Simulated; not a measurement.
Results of a calculation; reference values are marked as such.
All-electron atom: Fl I in [Rn] 5f14 6d10 7s2 7p2 (a chosen configuration; the ground configuration is not known).

Level of theory: scalar-relativistic Kohn-Sham, r2SCAN, spin-polarised, spherical densities, finite nucleus; open shells are filled with parallel spins first (spin-orbit coupling, left out, can overturn this in heavy ions); meta-GGA in the generalised Kohn-Sham scheme; Fermi nuclear charge, rms radius 6.1 fm (estimated from 0.836 A^(1/3) + 0.57 fm) (a radial shooting solver on a logarithmic mesh with Libxc functionals).

Energy parts (hartree):
total: -49237.3133
kinetic: 66244.5027
electron-nucleus: -132182.0677
Hartree: 17405.8625
exchange-correlation: -705.6109

Orbitals (lengths in bohr, moments of r in powers of bohr):
1s up: occ. 1; eigenvalue (hartree) -7424.340; <r> 0.009467
1s down: occ. 1; eigenvalue (hartree) -7424.339; <r> 0.009467
2s down: occ. 1; eigenvalue (hartree) -1526.964; <r> 0.03978
2s up: occ. 1; eigenvalue (hartree) -1526.964; <r> 0.03978
2p up: occ. 3; eigenvalue (hartree) -1131.599; <r> 0.04059
2p down: occ. 3; eigenvalue (hartree) -1131.599; <r> 0.04059
3s up: occ. 1; eigenvalue (hartree) -411.8988; <r> 0.1041
3s down: occ. 1; eigenvalue (hartree) -411.8986; <r> 0.1041
3p up: occ. 3; eigenvalue (hartree) -306.5097; <r> 0.1145
3p down: occ. 3; eigenvalue (hartree) -306.5095; <r> 0.1145
3d up: occ. 5; eigenvalue (hartree) -244.7956; <r> 0.1060
3d down: occ. 5; eigenvalue (hartree) -244.7955; <r> 0.1060
4s up: occ. 1; eigenvalue (hartree) -119.1514; <r> 0.2221
4s down: occ. 1; eigenvalue (hartree) -119.1511; <r> 0.2221
4p up: occ. 3; eigenvalue (hartree) -85.03372; <r> 0.2507
4p down: occ. 3; eigenvalue (hartree) -85.03341; <r> 0.2507
4d up: occ. 5; eigenvalue (hartree) -61.47836; <r> 0.2593
4d down: occ. 5; eigenvalue (hartree) -61.47804; <r> 0.2593
4f up: occ. 7; eigenvalue (hartree) -39.97541; <r> 0.2458
4f down: occ. 7; eigenvalue (hartree) -39.97510; <r> 0.2458
5s up: occ. 1; eigenvalue (hartree) -31.55152; <r> 0.4385
5s down: occ. 1; eigenvalue (hartree) -31.55056; <r> 0.4385
5p up: occ. 3; eigenvalue (hartree) -20.23261; <r> 0.5088
5p down: occ. 3; eigenvalue (hartree) -20.23194; <r> 0.5088
5d up: occ. 5; eigenvalue (hartree) -11.57652; <r> 0.5720
5d down: occ. 5; eigenvalue (hartree) -11.57571; <r> 0.5719
6s up: occ. 1; eigenvalue (hartree) -6.04288; <r> 0.8859
6s down: occ. 1; eigenvalue (hartree) -6.04036; <r> 0.8862
5f up: occ. 7; eigenvalue (hartree) -3.66801; <r> 0.6724
5f down: occ. 7; eigenvalue (hartree) -3.66680; <r> 0.6724
6p up: occ. 3; eigenvalue (hartree) -2.90902; <r> 1.109
6p down: occ. 3; eigenvalue (hartree) -2.90899; <r> 1.109
6d up: occ. 5; eigenvalue (hartree) -0.64901; <r> 1.554
6d down: occ. 5; eigenvalue (hartree) -0.64238; <r> 1.532
7s up: occ. 1; eigenvalue (hartree) -0.59969; <r> 2.205
7s down: occ. 1; eigenvalue (hartree) -0.56348; <r> 2.130
7p up: occ. 2; eigenvalue (hartree) -0.14182; <r> 3.502

The highest occupied level is 7p up at -3.859 eV. Spin moment in Bohr magnetons: 2.

Run time: the calculation behind this took 0.34 s of wall time on one thread (processor not recorded).
